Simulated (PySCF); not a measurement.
H₄Al₂Br₂O₄, singlet, geometry from GFN2-xTB (such geometries of metal compounds can be far from the true shape); DF-HF/3-21G (PySCF).

The PySCF input:
```python
from pyscf import gto, scf

mol = gto.Mole()
mol.atom = '''
    Al    1.54394372   -0.03427294   -0.01592846
    Al   -1.54387121    0.03434458    0.02174116
    Br    0.04095161    1.85805360   -0.02771576
    O     2.20325404   -0.02996790    1.48059210
    H     2.62678664   -0.02870655    2.32255246
    O     2.18066230   -0.06729671   -1.52177777
    H     2.58767672   -0.08698611   -2.37161633
    Br   -0.04105901   -1.85815971    0.01910545
    O    -2.16565348    0.06711810    1.53389034
    H    -2.56805634    0.08673342    2.38592666
    O    -2.21795618    0.03044952   -1.46811707
    H    -2.64604411    0.02931780   -2.30776785
'''
mol.basis = '3-21g'
mol.verbose = 4
mol.symmetry = True
mol.build()

mf = scf.RHF(mol)
mf.irrep_nelec = {'A1': 48, 'A2': 18, 'B1': 32, 'B2': 34}
mf = mf.density_fit(auxbasis='def2-universal-jkfit')
mf.kernel()
mf.analyze()
```

Predict the main parts of the log of this PySCF run.


```
PySCF version 2.14.0

[INPUT] verbose = 4
[INPUT] num. atoms = 12
[INPUT] num. electrons = 132
[INPUT] charge = 0
[INPUT] spin (= nelec alpha-beta = 2S) = 0
[INPUT] symmetry True subgroup None
[INPUT] Mole.unit = angstrom
[INPUT] Symbol           X                Y                Z      unit          X                Y                Z       unit  Magmom
[INPUT]  1 Al     1.543943720000  -0.034272940000  -0.015928460000 AA    2.917630782542  -0.064766470084  -0.030100426986 Bohr   0.0
[INPUT]  2 Al    -1.543871210000   0.034344580000   0.021741160000 AA   -2.917493758501   0.064901850063   0.041084838030 Bohr   0.0
[INPUT]  3 Br     0.040951610000   1.858053600000  -0.027715760000 AA    0.077387327260   3.511212428762  -0.052375195734 Bohr   0.0
[INPUT]  4 O      2.203254040000  -0.029967900000   1.480592100000 AA    4.163546718442  -0.056631123528   2.797913571195 Bohr   0.0
[INPUT]  5 H      2.626786640000  -0.028706550000   2.322552460000 AA    4.963907337266  -0.054247517481   4.388988059335 Bohr   0.0
[INPUT]  6 O      2.180662300000  -0.067296710000  -1.521777770000 AA    4.120854517164  -0.127172350984  -2.875743207751 Bohr   0.0
[INPUT]  7 H      2.587676720000  -0.086986110000  -2.371616330000 AA    4.890000299713  -0.164379924541  -4.481705336246 Bohr   0.0
[INPUT]  8 Br    -0.041059010000  -1.858159710000   0.019105450000 AA   -0.077590283846  -3.511412947601   0.036104067987 Bohr   0.0
[INPUT]  9 O     -2.165653480000   0.067118100000   1.533890340000 AA   -4.092491957911   0.126834827001   2.898632647716 Bohr   0.0
[INPUT] 10 H     -2.568056340000   0.086733420000   2.385926660000 AA   -4.852923155053   0.163902409647   4.508747940698 Bohr   0.0
[INPUT] 11 O     -2.217956180000   0.030449520000  -1.468117070000 AA   -4.191329736487   0.057541253424  -2.774339181099 Bohr   0.0
[INPUT] 12 H     -2.646044110000   0.029317800000  -2.307767850000 AA   -5.000298681419   0.055402612575  -4.361049195576 Bohr   0.0

nuclear repulsion = 1290.32808453824
point group symmetry = C2v
symmetry origin: [-2.86322084e-10  1.57477185e-09 -1.43161065e-10]
symmetry axis x: [-0.0220609  -0.99967729  0.0125951 ]
symmetry axis y: [ 0.99967884 -0.02221459 -0.01219553]
symmetry axis z: [-0.01247139 -0.01232201 -0.9998463 ]
num. orbitals of irrep A1 = 44
num. orbitals of irrep A2 = 13
num. orbitals of irrep B1 = 23
num. orbitals of irrep B2 = 34
number of shells = 62
number of NR pGTOs = 234
number of NR cGTOs = 114
basis = 3-21g
ecp = {}

******** <class 'pyscf.df.df_jk.DFSymAdaptedRHF'> ********
method = DFSymAdaptedRHF
initial guess = minao
damping factor = 0
level_shift factor = 0
DIIS = <class 'pyscf.scf.diis.CDIIS'>
diis_start_cycle = 1
diis_space = 8
diis_damp = 0
SCF conv_tol = 1e-09
SCF conv_tol_grad = None
SCF max_cycles = 50
direct_scf = False
Freeze 132 electrons in irreps ['A1', 'A2', 'B1', 'B2']
    0 free electrons in irreps
Set gradient conv threshold to 3.16228e-05
Initial guess from minao.
******** <class 'pyscf.df.df.DF'> ********
auxbasis = def2-universal-jkfit
init E= -5896.74148953968
HOMO (A2) = 0.158132671925554  LUMO (A1) = -0.470736128729966  gap/eV = -17.11239

WARN: A1 LUMO -0.470736128729966 < system HOMO 0.158132671925554

WARN: A2 HOMO 0.158132671925554 > system LUMO -0.470736128729966

WARN: B1 HOMO -0.456978651274209 > system LUMO -0.470736128729966

WARN: B1 LUMO 0.0886155943018252 < system HOMO 0.158132671925554

WARN: B2 LUMO -0.00668253924313333 < system HOMO 0.158132671925554

cycle= 1 E= -5900.50263218242  delta_E= -3.76  |g|= 0.977  |ddm|= 7.74
HOMO (A2) = 0.110544748947525  LUMO (A1) = -0.293493498496957  gap/eV = -10.99444

WARN: A1 LUMO -0.293493498496957 < system HOMO 0.110544748947525

WARN: A2 HOMO 0.110544748947525 > system LUMO -0.293493498496957

WARN: B2 LUMO 0.110935969627414 < system HOMO 0.110544748947525

cycle= 2 E= -5900.59551857351  delta_E= -0.0929  |g|= 0.763  |ddm|= 1.81
HOMO (A2) = 0.0989285764917087  LUMO (A1) = -0.303249408063013  gap/eV = -10.94382

WARN: A1 LUMO -0.303249408063013 < system HOMO 0.0989285764917087

WARN: A2 HOMO 0.0989285764917087 > system LUMO -0.303249408063013

cycle= 3 E= -5900.70699614737  delta_E= -0.111  |g|= 0.0765  |ddm|= 0.768
HOMO (A2) = 0.0991647479362738  LUMO (A1) = -0.2886006731171  gap/eV = -10.55163

WARN: A1 LUMO -0.2886006731171 < system HOMO 0.0991647479362738

WARN: A2 HOMO 0.0991647479362738 > system LUMO -0.2886006731171

cycle= 4 E= -5900.70944378963  delta_E= -0.00245  |g|= 0.0196  |ddm|= 0.217
HOMO (A2) = 0.0983505738625106  LUMO (A1) = -0.286499304053809  gap/eV = -10.47230

WARN: A1 LUMO -0.286499304053809 < system HOMO 0.0983505738625106

WARN: A2 HOMO 0.0983505738625106 > system LUMO -0.286499304053809

cycle= 5 E= -5900.70966169319  delta_E= -0.000218  |g|= 0.00716  |ddm|= 0.0942
HOMO (A2) = 0.0982856602936966  LUMO (A1) = -0.286128013773079  gap/eV = -10.46043

WARN: A1 LUMO -0.286128013773079 < system HOMO 0.0982856602936966

WARN: A2 HOMO 0.0982856602936966 > system LUMO -0.286128013773079

cycle= 6 E= -5900.7097170519  delta_E= -5.54e-05  |g|= 0.00315  |ddm|= 0.0714
HOMO (A2) = 0.0983924091202719  LUMO (A1) = -0.285328516514333  gap/eV = -10.44158

WARN: A1 LUMO -0.285328516514333 < system HOMO 0.0983924091202719

WARN: A2 HOMO 0.0983924091202719 > system LUMO -0.285328516514333

cycle= 7 E= -5900.70972964304  delta_E= -1.26e-05  |g|= 0.00113  |ddm|= 0.0387
HOMO (A2) = 0.0983897281623582  LUMO (A1) = -0.285205942420545  gap/eV = -10.43817

WARN: A1 LUMO -0.285205942420545 < system HOMO 0.0983897281623582

WARN: A2 HOMO 0.0983897281623582 > system LUMO -0.285205942420545

cycle= 8 E= -5900.70973211059  delta_E= -2.47e-06  |g|= 0.000672  |ddm|= 0.0187
HOMO (A2) = 0.0983946288799544  LUMO (A1) = -0.285167801252698  gap/eV = -10.43727

WARN: A1 LUMO -0.285167801252698 < system HOMO 0.0983946288799544

WARN: A2 HOMO 0.0983946288799544 > system LUMO -0.285167801252698

cycle= 9 E= -5900.70973252124  delta_E= -4.11e-07  |g|= 0.000215  |ddm|= 0.00692
HOMO (A2) = 0.0984093043763985  LUMO (A1) = -0.285106763609142  gap/eV = -10.43600

WARN: A1 LUMO -0.285106763609142 < system HOMO 0.0984093043763985

WARN: A2 HOMO 0.0984093043763985 > system LUMO -0.285106763609142

cycle= 10 E= -5900.70973257929  delta_E= -5.8e-08  |g|= 3.52e-05  |ddm|= 0.00381
HOMO (A2) = 0.0984053677671306  LUMO (A1) = -0.28511841546445  gap/eV = -10.43621

WARN: A1 LUMO -0.28511841546445 < system HOMO 0.0984053677671306

WARN: A2 HOMO 0.0984053677671306 > system LUMO -0.28511841546445

cycle= 11 E= -5900.70973258121  delta_E= -1.92e-09  |g|= 1.59e-05  |ddm|= 0.000544
HOMO (A2) = 0.0984052071580204  LUMO (A1) = -0.285118692174892  gap/eV = -10.43622

WARN: A1 LUMO -0.285118692174892 < system HOMO 0.0984052071580204

WARN: A2 HOMO 0.0984052071580204 > system LUMO -0.285118692174892

cycle= 12 E= -5900.70973258157  delta_E= -3.64e-10  |g|= 5.15e-06  |ddm|= 0.000148
HOMO (A2) = 0.0984051094550034  LUMO (A1) = -0.285119268818853  gap/eV = -10.43623

WARN: A1 LUMO -0.285119268818853 < system HOMO 0.0984051094550034

WARN: A2 HOMO 0.0984051094550034 > system LUMO -0.285119268818853

Extra cycle  E= -5900.70973258162  delta_E= -4.91e-11  |g|= 3.17e-06  |ddm|= 6.94e-05
converged SCF energy = -5900.70973258162
**** SCF Summaries ****
Total Energy =                       -5900.709732581621211
Nuclear Repulsion Energy =            1290.328084538241001
One-electron Energy =               -10795.455132975190281
Two-electron Energy =                 3604.417315855327161
Two-electron Coulomb Energy =         3854.359863088371185
DFT Exchange-Correlation Energy =     -249.942547233044024
HOMO-LUMO gap [eV] =                   -10.436229905290414
Wave-function symmetry = A1
occupancy for each irrep:     A1   A2   B1   B2
                              24    9   16   17
**** MO energy ****
MO #1 (A1 #1), energy= -486.881554037496 occ= 2
MO #2 (B1 #1), energy= -486.881461702953 occ= 2
MO #3 (A1 #2), energy= -64.8895530532505 occ= 2
MO #4 (B1 #2), energy= -64.889389745694 occ= 2
MO #5 (A1 #3), energy= -58.15209933242 occ= 2
MO #6 (B2 #1), energy= -58.1518208281041 occ= 2
MO #7 (A1 #4), energy= -58.0767772940264 occ= 2
MO #8 (B1 #3), energy= -58.0764887021021 occ= 2
MO #9 (B1 #4), energy= -58.0764226649381 occ= 2
MO #10 (A1 #5), energy= -58.0763824746467 occ= 2
MO #11 (B2 #2), energy= -58.0757633024643 occ= 2
MO #12 (A2 #1), energy= -58.0757476449838 occ= 2
MO #13 (B2 #3), energy= -20.4745834743177 occ= 2
MO #14 (A1 #6), energy= -20.4744680954629 occ= 2
MO #15 (B2 #4), energy= -20.474358535577 occ= 2
MO #16 (A1 #7), energy= -20.4742409915737 occ= 2
MO #17 (B1 #5), energy= -9.88524548433777 occ= 2
MO #18 (A1 #8), energy= -9.88524253821285 occ= 2
MO #19 (A1 #9), energy= -7.46187226974948 occ= 2
MO #20 (B1 #6), energy= -7.461871211968 occ= 2
MO #21 (B1 #7), energy= -7.46072615703132 occ= 2
MO #22 (A1 #10), energy= -7.4607237869246 occ= 2
MO #23 (A2 #2), energy= -7.4560941915778 occ= 2
MO #24 (B2 #5), energy= -7.4560931317944 occ= 2
MO #25 (A1 #11), energy= -4.95291017030476 occ= 2
MO #26 (B2 #6), energy= -4.95263003717131 occ= 2
MO #27 (B2 #7), energy= -3.26023471589848 occ= 2
MO #28 (A1 #12), energy= -3.25963952307619 occ= 2
MO #29 (B2 #8), energy= -3.25934620423644 occ= 2
MO #30 (A1 #13), energy= -3.25908963468093 occ= 2
MO #31 (B1 #8), energy= -3.25775671553313 occ= 2
MO #32 (A2 #3), energy= -3.25772046187706 occ= 2
MO #33 (A1 #14), energy= -3.19221696553981 occ= 2
MO #34 (B1 #9), energy= -3.19198493180079 occ= 2
MO #35 (A1 #15), energy= -3.19182385659512 occ= 2
MO #36 (B1 #10), energy= -3.1915721718832 occ= 2
MO #37 (B2 #9), energy= -3.18662283910413 occ= 2
MO #38 (A2 #4), energy= -3.18638458404769 occ= 2
MO #39 (B2 #10), energy= -3.18405251958653 occ= 2
MO #40 (A2 #5), energy= -3.18387574058431 occ= 2
MO #41 (A1 #16), energy= -3.18262523948902 occ= 2
MO #42 (B1 #11), energy= -3.18258836506947 occ= 2
MO #43 (A1 #17), energy= -1.33452095470626 occ= 2
MO #44 (B2 #11), energy= -1.33360065659066 occ= 2
MO #45 (B2 #12), energy= -1.32412821345615 occ= 2
MO #46 (A1 #18), energy= -1.32408739529249 occ= 2
MO #47 (A1 #19), energy= -1.11393620728547 occ= 2
MO #48 (B1 #12), energy= -1.09374159001659 occ= 2
MO #49 (B2 #13), energy= -0.778808106000027 occ= 2
MO #50 (A1 #20), energy= -0.77401068062943 occ= 2
MO #51 (A1 #21), energy= -0.740349148078437 occ= 2
MO #52 (B2 #14), energy= -0.737876313819073 occ= 2
MO #53 (A1 #22), energy= -0.615803019632808 occ= 2
MO #54 (A2 #6), energy= -0.5910100139691 occ= 2
MO #55 (B1 #13), energy= -0.563691715109357 occ= 2
MO #56 (B2 #15), energy= -0.561857012944449 occ= 2
MO #57 (B1 #14), energy= -0.538637575738935 occ= 2
MO #58 (A2 #7), energy= -0.532902761589587 occ= 2
MO #59 (B1 #15), energy= -0.510912120241436 occ= 2
MO #60 (A1 #23), energy= -0.507253639081148 occ= 2
MO #61 (A2 #8), energy= -0.500706123265631 occ= 2
MO #62 (B2 #16), energy= -0.488089823801181 occ= 2
MO #63 (A1 #24), energy= -0.483381946621363 occ= 2
MO #64 (B2 #17), energy= -0.455978409188746 occ= 2
MO #65 (B1 #16), energy= -0.441284379217573 occ= 2
MO #66 (A2 #9), energy= 0.0984051094550034 occ= 2
MO #67 (A1 #25), energy= -0.285119268818853 occ= 0
MO #68 (A1 #26), energy= 0.10136135979061 occ= 0
MO #69 (B2 #18), energy= 0.136066331741545 occ= 0
MO #70 (B1 #17), energy= 0.142844761910817 occ= 0
MO #71 (A1 #27), energy= 0.187790106978982 occ= 0
MO #72 (A1 #28), energy= 0.19197661649082 occ= 0
MO #73 (B2 #19), energy= 0.207374021397786 occ= 0
MO #74 (B2 #20), energy= 0.240159234857633 occ= 0
 ** Mulliken pop on meta-lowdin orthogonal AOs  **
 ** Mulliken pop  **
 ** Mulliken atomic charges  **
charge of    0Al =      0.27216
charge of    1Al =      0.27216
charge of    2Br =      0.19724
charge of    3O =     -0.59272
charge of    4H =      0.35781
charge of    5O =     -0.59229
charge of    6H =      0.35781
charge of    7Br =      0.19724
charge of    8O =     -0.59272
charge of    9H =      0.35781
charge of   10O =     -0.59229
charge of   11H =      0.35781
Dipole moment(X, Y, Z, Debye): -0.00047, -0.00046, -0.03755
```
